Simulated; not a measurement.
Values are calculated unless marked as measured or tabulated.
Re V, configuration [Kr] 4d10 4f14 5p6 5d3 5f2 (not the ground configuration). Level of theory: scalar-relativistic Kohn-Sham, LDA (Slater exchange, Perdew-Wang correlation), spin-polarised, spherical densities, finite nucleus; open shells are filled with parallel spins first (spin-orbit coupling, left out, can overturn this in heavy ions); Fermi nuclear charge, rms radius 5.3698 fm (a radial shooting solver on a logarithmic mesh with Libxc functionals).

Unscreened Slater integrals over Kohn-Sham orbitals (cm^-1). They are taken over the spin-up orbitals. Empty in this configuration: 5s.

\begin{tabular}{lr}
integral & value \\ \hline
F0(5f,5f) & 73475 \\
F2(5f,5f) & 38573 \\
F4(5f,5f) & 25415 \\
F6(5f,5f) & 18687 \\
F0(5f,5d) & 89414 \\
F2(5f,5d) & 35793 \\
F4(5f,5d) & 20905 \\
G1(5f,5d) & 34850 \\
G3(5f,5d) & 21363 \\
G5(5f,5d) & 15141 \\
F0(5f,5p) & 92502 \\
F2(5f,5p) & 28351 \\
G2(5f,5p) & 14235 \\
G4(5f,5p) & 9708.8 \\
F0(5f,4f) & 97405 \\
F2(5f,4f) & 12850 \\
F4(5f,4f) & 5017.8 \\
F6(5f,4f) & 3065.6 \\
G0(5f,4f) & 4190.5 \\
G2(5f,4f) & 4411.1 \\
G4(5f,4f) & 3232.4 \\
G6(5f,4f) & 2454.6 \\
F0(5f,5s) & 93563 \\
G3(5f,5s) & 7246.0 \\
F0(5d,5d) & 134300 \\
F2(5d,5d) & 71607 \\
F4(5d,5d) & 48199 \\
F0(5d,5p) & 149080 \\
F2(5d,5p) & 76135 \\
G1(5d,5p) & 92250 \\
G3(5d,5p) & 57705 \\
F0(5d,4f) & 170060 \\
F2(5d,4f) & 43976 \\
F4(5d,4f) & 21383 \\
G1(5d,4f) & 16174 \\
G3(5d,4f) & 14899 \\
G5(5d,4f) & 11836 \\
F0(5d,5s) & 154980 \\
G2(5d,5s) & 61850 \\
F0(5p,5p) & 171920 \\
F2(5p,5p) & 93278 \\
F0(5p,4f) & 209450 \\
F2(5p,4f) & 68083 \\
G2(5p,4f) & 28592 \\
G4(5p,4f) & 23640 \\
F0(5p,5s) & 182180 \\
G1(5p,5s) & 122450 \\
F0(4f,4f) & 352600 \\
F2(4f,4f) & 172210 \\
F4(4f,4f) & 109000 \\
F6(4f,4f) & 78691 \\
F0(4f,5s) & 232180 \\
G3(4f,5s) & 35416 \\
F0(5s,5s) & 195240 \\
\end{tabular}

Derived for the open shells (J is the average intra-shell exchange parameter used in DFT+U). 5d: Racah B = F2/49 - 5 F4/441 = 914.9 cm^-1, C = 35 F4/441 = 3825 cm^-1, C/B = 4.18, F4/F2 = 0.673, J = (F2 + F4)/14 = 8558 cm^-1. 5f: F4/F2 = 0.659, F6/F2 = 0.484, J = (286 F2 + 195 F4 + 250 F6)/6435 = 3211 cm^-1.

Time and hardware: the run behind this took 0.27 s (wall time) on one thread (processor not recorded).
